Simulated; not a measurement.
A set of 12 reactions (ligand exchange), with CCSD(T)/CBS values in kJ/mol:

```tsv
reaction	ΔE
`BCCN` + `FC1N[SiH2]1` → `BN1[SiH2]C1F` + `CCN`	-134.6
`BS[SiH2]BC` + `[OH][AlH][OH]` → `B[O][AlH][OH]` + `CB[SiH2]S`	-47.7
`C[B](Cl)[InH2]` + `CCO` → `CC[O][InH2]` + `CBCl`	-51.3
`[SiH3][SiH2][SiH]1[CH2][AlH]1` + `O[SiH2][SiH3]` → `[SiH3]O[SiH2][SiH3]` + `[SiH3][SiH]1[CH2][AlH]1`	-95.9
`F[SiH2]N[Si](F)(Cl)Cl` + PH₃ → `F[SiH2]P` + `N[Si](F)(Cl)Cl`	56.1
`C[Si]1([SiH3])[BH][AlH]1` + `NB(N)O` → `NB(N)O[SiH3]` + `C[SiH]1[BH][AlH]1`	-41.9
`O[SiH](S)[GeH3]` + CH₃SH → `C[S][GeH3]` + `O[SiH2]S`	-36.8
`CC[CH](O)[AlH2]` + `O[SiH](O)[SiH3]` → `O[SiH]([SiH3])[O][AlH2]` + `CCCO`	-194.7
`B[CH2][GeH2][F]` + `OC(F)(F)F` → `[F][GeH2][O]C(F)(F)F` + `BC`	-28.0
`N[CH]([SiH3])[GeH3]` + `CC(O)O` → `CC(O)O[SiH3]` + `N[CH2][GeH3]`	-80.3
`OB(O)O[SiH3]` + `CN[SiH](O)O` → `CN([SiH3])[SiH](O)O` + `OB(O)O`	39.4
`CO[SiH](F)O[SiH3]` + `O[SiH](F)F` → `F[SiH](F)O[SiH3]` + `CO[SiH](O)F`	0.6
```

Isolated molecules relaxed with PBE0-D4/def2-TZVP; ΔE leaves out vibrations. CCSD(T)/CBS adds triple-zeta CCSD(T) − MP2 to the extrapolated MP2 energy (def2 sets, frozen cores). This one scheme is used for every species. Functionals use def2-TZVPP. B3LYP here is the variant with VWN-RPA as its local correlation; programs differ in this. def2 core potentials past Kr. For Ge, In outer-core shells are correlated without core-valence functions, which leaves a few kJ/mol of doubt a bond. Scalar relativity is left out up to krypton. Each species was taken in one conformer, which may not be the lowest. Close contacts that the SMILES don't draw, and that count in the energies: H···Al 1.90 Å in `C[Si]1([SiH3])[BH][AlH]1`.

(1) Give the mean, mean absolute and largest difference (level minus CCSD(T)/CBS, kJ/mol) for: r2SCAN-D4, B3LYP-D4, B2PLYP, r2SCAN, PBE0, B3LYP, HF/def2-TZVPP, CCSD(T)/def2-TZVPP, HF/def2-QZVPP, MP2/def2-QZVPP, SCS-MP2/def2-QZVPP, HF/CBS(def2), MP2/CBS(def2), CCSD/CBS(def2). (An estimate is asked.)

The largest T1 diagnostic in the set is 0.016, for `CC[O][InH2]` (customary mark 0.02).

CCSD(T)/CBS is a level of theory with its own doubt, and the functionals carry their triple-zeta basis error, so these figures describe this set and don't rank the functionals.

## Answers

(1) The calculation gave: 
| level | mean | mean absolute | largest |
| --- | --- | --- | --- |
| r2SCAN-D4 | 0.7 | 2.6 | 8.4 |
| B3LYP-D4 | -2.7 | 3.3 | -7.9 |
| B2PLYP | -3.8 | 4.7 | -9.5 |
| r2SCAN | 0.5 | 2.7 | 8.1 |
| PBE0 | 4.7 | 7.1 | 18.1 |
| B3LYP | -3.4 | 5.1 | -11.4 |
| HF/def2-TZVPP | -12.8 | 17.8 | -34.0 |
| CCSD(T)/def2-TZVPP | -0.4 | 1.9 | 4.5 |
| HF/def2-QZVPP | -13.7 | 19.0 | -35.9 |
| MP2/def2-QZVPP | -1.8 | 2.9 | -6.5 |
| SCS-MP2/def2-QZVPP | -4.6 | 6.0 | -12.8 |
| HF/CBS(def2) | -13.8 | 19.2 | -36.2 |
| MP2/CBS(def2) | -1.3 | 2.5 | -6.1 |
| CCSD/CBS(def2) | -1.5 | 2.7 | -5.5 |

Wall-clock times of runs on species here (4 to 15 atoms): PBE0-D4/def2-TZVPP single point (48 runs), 0.35 to 13 s each on 2 to 4 threads, plus one NVIDIA H100 GPU for 2 of the runs; r2SCAN-D4/def2-TZVPP single point (48 runs), 0.65 to 14 s each on 2 to 4 threads, plus one NVIDIA H100 GPU for 2 of the runs; PBE0-D4/def2-TZVP relaxation (48 runs), 2.5 s to 3.1 min each on 2 to 4 threads, plus one NVIDIA H100 GPU for 6 of the runs; PBE0-D4/def2-TZVP vibrational analysis (35 runs), 7.5 s to 5.3 min each on 2 to 4 threads, plus one NVIDIA H100 GPU for 3 of the runs. They ran on various AMD EPYC, Arm Neoverse and Intel Xeon processors (where recorded). Some hosts and some GPUs were shared with other jobs. The program was a development build.
